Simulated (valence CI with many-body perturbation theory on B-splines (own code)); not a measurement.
# E1 line list for Lv CXI

Level of theory: relativistic CI+MBPT: four valence electrons over a frozen Dirac-Fock core [He], radial functions for each j: 11 s, 11 p, 10 d, 8 f, 5 g, 2 h, with the one-electron correlation potential Σ1, the two-electron term Σ2, the three-electron term Σ3, Breit, model QED; selected CI, second order for the rest, scaled by the run's own slope (own B-spline code, finite nucleus).

The last digits are not significant, and no measured levels were compared; by estimate large intervals hold to a few tenths of a per cent, small ones and those within an open d or f shell to about a per cent. Among the levels kept, up to 1700 cm⁻¹ of a level comes from second order outside the variational space, and about a tenth of that is noise between levels of different J, which matters for small intervals. The start configuration was taken from a lighter ion of the sequence.

Lines 101 to 150 of 471 in falling wavelength, among levels below 382150 × 10³ cm⁻¹, chosen from the strongest by gf and those to the six lowest levels. Wavelengths and rates use the calculated energies. Electric multipoles are in the length gauge with retardation, E1 and E2 with the static RPA response of the core. Weak lines are less certain than strong ones. Lines between different terms over intervals too small for the method are left out, as are lines whose strength nearly cancels. The highest levels of a list are the least certain.

Levels are named by their leading jj configuration (3d3/2^4 stands for four electrons in 3d with j = 3/2), which in mixed levels can hold well under half, so a name can repeat and another be missing.

```
λ vac (Å)                   Upper                   Lower   A (s⁻¹)  S (a.u.) with core polarisation  S without
    3.951  (2s^2 2p1/2 4p1/2) J=1        (2s 2p3/2^3) J=1  2.53e+04                         2.31e-12   2.31e-12
    3.901  (2s^2 2p1/2 4p1/2) J=0        (2s 2p3/2^3) J=1  9.81e+04                         2.87e-12   2.87e-12
    3.874        (2s 2p3/2^3) J=2  (2s 2p1/2^2 3d3/2) J=1  2.17e+04                         3.12e-12   3.12e-12
    3.873        (2s 2p3/2^3) J=2  (2s 2p1/2^2 3d3/2) J=2  2.14e+05                         3.07e-11   3.07e-11
    3.858  (2s 2p1/2^2 4p1/2) J=1     (2p1/2 2p3/2^3) J=2  2.45e+04                         2.08e-12   2.08e-12
    3.853  (2s 2p1/2^2 4p1/2) J=0     (2p1/2 2p3/2^3) J=1  1.80e+06                         5.09e-11   5.09e-11
    3.851  (2s 2p1/2^2 4p1/2) J=1     (2p1/2 2p3/2^3) J=1  7.20e+04                         6.09e-12   6.09e-12
    3.739  (2s^2 2p1/2 4p1/2) J=1        (2s 2p3/2^3) J=2  6.85e+05                         5.30e-11   5.30e-11
    3.670        (2s 2p3/2^3) J=1  (2s 2p1/2^2 3d3/2) J=1  2.13e+05                         1.56e-11   1.56e-11
    3.668        (2s 2p3/2^3) J=1  (2s 2p1/2^2 3d3/2) J=2  4.02e+04                         2.94e-12   2.94e-12
    3.614     (2p1/2 2p3/2^3) J=1  (2s^2 2p1/2 3d5/2) J=2  5.82e+05                         4.07e-11   4.07e-11
    3.607     (2p1/2 2p3/2^3) J=2  (2s^2 2p1/2 3d5/2) J=2  4.16e+04                         4.82e-12   4.82e-12
    3.607     (2p1/2 2p3/2^3) J=2  (2s^2 2p1/2 3d5/2) J=3  4.86e+05                         5.63e-11   5.63e-11
    3.494     (2s 2p1/2^2 4s) J=1        (2s 2p3/2^3) J=1  1.40e+05                         8.85e-12   8.85e-12
    3.467     (2s 2p1/2^2 4s) J=0        (2s 2p3/2^3) J=1  7.56e+05                         1.56e-11   1.56e-11
    3.422  (2s^2 2p1/2 3p3/2) J=1  (2s 2p1/2^2 3p1/2) J=0  5.03e+11                         2.98e-05   2.98e-05
    3.415  (2s^2 2p1/2 3p3/2) J=2  (2s 2p1/2^2 3p1/2) J=1  1.96e+11                         1.93e-05   1.93e-05
    3.410  (2s^2 2p1/2 3p3/2) J=1  (2s 2p1/2^2 3p1/2) J=1  1.10e+11                         6.44e-06   6.44e-06
    3.327     (2s 2p1/2^2 4s) J=1        (2s 2p3/2^3) J=2  8.81e+05                         4.81e-11   4.81e-11
    3.283        (2s 2p3/2^3) J=2  (2s^2 2p1/2 3p3/2) J=1  1.35e+06                         1.18e-10   1.18e-10
    3.279        (2s 2p3/2^3) J=2  (2s^2 2p1/2 3p3/2) J=2  1.23e+06                         1.07e-10   1.07e-10
    3.254  (2s^2 2p1/2 3d3/2) J=1     (2s 2p1/2^2 3s) J=0  5.49e+12                         2.80e-04   2.80e-04
    3.213     (2p1/2 2p3/2^3) J=1  (2s 2p1/2^2 3p3/2) J=1  2.23e+05                         1.10e-11   1.10e-11
    3.209     (2p1/2 2p3/2^3) J=2  (2s 2p1/2^2 3p3/2) J=1  1.87e+06                         1.52e-10   1.52e-10
    3.197     (2p1/2 2p3/2^3) J=1  (2s 2p1/2^2 3p3/2) J=2  1.54e+06                         7.45e-11   7.45e-11
    3.192     (2p1/2 2p3/2^3) J=2  (2s 2p1/2^2 3p3/2) J=2  2.96e+05                         2.38e-11   2.38e-11
    3.187  (2s^2 2p1/2 3d3/2) J=2     (2s 2p1/2^2 3s) J=1  4.26e+10                         3.40e-06   3.40e-06
    3.167  (2s^2 2p1/2 3d3/2) J=1     (2s 2p1/2^2 3s) J=1  6.03e+11                         2.83e-05   2.83e-05
    3.135        (2s 2p3/2^3) J=1  (2s^2 2p1/2 3p3/2) J=1  1.11e+04                         5.05e-13   5.04e-13
    3.131        (2s 2p3/2^3) J=1  (2s^2 2p1/2 3p3/2) J=2  1.06e+06                         4.82e-11   4.82e-11
    3.009  (2s^2 2p1/2 3d3/2) J=1  (2s^2 2p1/2 3p1/2) J=0  1.02e+14                         4.12e-03   4.12e-03
    2.984  (2s 2p1/2^2 3p3/2) J=1     (2s 2p1/2^2 3s) J=0  1.42e+14                         5.60e-03   5.60e-03
    2.952  (2s 2p1/2^2 3d3/2) J=1  (2s 2p1/2^2 3p1/2) J=0  1.16e+14                         4.41e-03   4.41e-03
    2.950     (2p1/2 2p3/2^3) J=1  (2s^2 2p1/2 3d3/2) J=1  1.11e+03                         4.23e-14   4.23e-14
    2.945     (2p1/2 2p3/2^3) J=2  (2s^2 2p1/2 3d3/2) J=1  3.18e+03                         2.01e-13   2.01e-13
    2.944  (2s 2p1/2^2 3d3/2) J=2  (2s 2p1/2^2 3p1/2) J=1  1.74e+14                         1.09e-02   1.09e-02
    2.943  (2s 2p1/2^2 3d3/2) J=1  (2s 2p1/2^2 3p1/2) J=1  5.90e+13                         2.23e-03   2.23e-03
    2.932     (2p1/2 2p3/2^3) J=1  (2s^2 2p1/2 3d3/2) J=2  1.41e+03                         5.28e-14   5.28e-14
    2.929  (2s^2 2p1/2 3d3/2) J=2  (2s^2 2p1/2 3p1/2) J=1  1.76e+14                         1.09e-02   1.09e-02
    2.928     (2p1/2 2p3/2^3) J=2  (2s^2 2p1/2 3d3/2) J=2  6.89e+03                         4.27e-13   4.28e-13
    2.926  (2s^2 2p1/2 3p3/2) J=2     (2s^2 2p1/2 3s) J=1  2.38e+14                         1.47e-02   1.47e-02
    2.923  (2s 2p1/2^2 3p3/2) J=2     (2s 2p1/2^2 3s) J=1  2.39e+14                         1.47e-02   1.47e-02
    2.922  (2s^2 2p1/2 3p3/2) J=1     (2s^2 2p1/2 3s) J=1  8.05e+13                         2.97e-03   2.97e-03
    2.922  (2s^2 2p1/2 3p3/2) J=1     (2s^2 2p1/2 3s) J=0  1.60e+14                         5.90e-03   5.90e-03
    2.912  (2s^2 2p1/2 3d3/2) J=1  (2s^2 2p1/2 3p1/2) J=1  6.06e+13                         2.22e-03   2.22e-03
    2.910  (2s 2p1/2^2 3p3/2) J=1     (2s 2p1/2^2 3s) J=1  8.14e+13                         2.97e-03   2.97e-03
    2.777  (2s 2p1/2^2 3p3/2) J=1  (2s^2 2p1/2 3p1/2) J=0  1.11e+13                         3.53e-04   3.53e-04
    2.766  (2s^2 2p1/2 4d3/2) J=2     (2p1/2 2p3/2^3) J=2  5.44e+04                         2.84e-12   2.84e-12
    2.763  (2s^2 2p1/2 4d3/2) J=2     (2p1/2 2p3/2^3) J=1  7.29e+03                         3.79e-13   3.80e-13
    2.760  (2s^2 2p1/2 4d3/2) J=1     (2p1/2 2p3/2^3) J=2  2.84e+03                         8.84e-14   8.86e-14
```

The run behind this needed 72 s (wall time) on one thread of Intel Xeon 6975P-C (Granite Rapids). The host was shared with other jobs.
